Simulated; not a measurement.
Species: Fr4+. Configuration: [Hg] 6p3.

Calculated with a radial shooting solver on a logarithmic mesh with Libxc functionals: Dirac Kohn-Sham, LDA (Slater exchange, Perdew-Wang correlation), spin-unpolarised, spherical densities, point nucleus; open shells are shared between the two j in proportion to 2j + 1.

Energy parts (eV):
total: -661574.29
kinetic: 789196.72
electron-nucleus: -1686829.13
Hartree: 247458.46
exchange-correlation: -11400.34

Orbitals (lengths in bohr, moments of r in powers of bohr; <r^-3> diverges for s and p1/2; r(max) is where P^2 peaks; r(90%) holds 90 % of the orbital's charge):
orbital	occ.	eigenvalue (eV)	<r^2>	r(max)	<r^-3>	r(90%)
1s1/2	2	-101176.4	0.0003055	0.008947	-	0.0273
2s1/2	2	-18525.07	0.004544	0.05277	-	0.0969
2p1/2	2	-17833.01	0.003166	0.03816	-	0.0843
2p3/2	4	-14925.76	0.004339	0.04647	28860	0.0970
3s1/2	2	-4599.178	0.02941	0.1486	-	0.236
3p1/2	2	-4285.254	0.02656	0.1380	-	0.228
3p3/2	4	-3625.659	0.03279	0.1547	6983	0.251
3d3/2	4	-3117.917	0.02478	0.1194	1236	0.226
3d5/2	6	-2980.423	0.02646	0.1239	980.3	0.233
4s1/2	2	-1142.684	0.1385	0.3322	-	0.502
4p1/2	2	-1003.969	0.1393	0.3287	-	0.507
4p3/2	4	-836.8254	0.1687	0.3619	1781	0.557
4d3/2	4	-612.8650	0.1712	0.3509	291.3	0.572
4d5/2	6	-581.7729	0.1809	0.3607	225.2	0.588
4f5/2	6	-288.6550	0.1838	0.3117	52.96	0.618
4f7/2	8	-281.0274	0.1891	0.3161	49.89	0.626
5s1/2	2	-261.6651	0.6285	0.7041	-	1.06
5p1/2	2	-210.5746	0.6976	0.7301	-	1.13
5p3/2	4	-174.3904	0.8515	0.8038	382.7	1.25
5d3/2	4	-100.6436	1.161	0.8921	48.35	1.48
5d5/2	6	-95.5800	1.235	0.9182	36.80	1.53
6s1/2	2	-66.2106	3.143	1.548	-	2.38
6p1/2	1	-52.1138	3.910	1.704	-	2.67
6p3/2	2	-46.0491	4.732	1.886	64.40	2.93
6d3/2	0	-28.6433	7.978	2.422	6.558	3.83
6d5/2	0	-27.9501	8.348	2.485	5.123	3.91
5f5/2	0	-27.5217	4.135	1.427	2.623	2.95
5f7/2	0	-27.1702	4.265	1.456	2.430	3.00
7s1/2	0	-26.5461	12.77	3.274	-	4.73
7p1/2	0	-21.9680	16.08	3.675	-	5.32
7p3/2	0	-20.2132	18.63	3.981	19.24	5.72

The highest occupied level is 6p3/2 at -46.049 eV. The density falls to 0.001 e/bohr^3 at r = 3.56 bohr. For comparison, the ionisation energy in NIST's Atomic Spectra Database is 50 eV (theoretical). In exact Kohn-Sham theory the highest level is minus the ionisation energy, but local and semilocal functionals leave it too shallow, through self-interaction and a potential that decays too fast; potentials with the right tail come closer. Summed over all electrons, <r^2> = 43.92 bohr^2, which gives a Langevin (diamagnetic) susceptibility term of -34.8 x 10^-6 cm^3/mol.

Beside tabulated values, note that spin-unpolarised runs miss the spin-polarisation part of the exchange energy of open shells.

Run time: the calculation behind this took 0.17 s of wall time on one thread (processor not recorded).
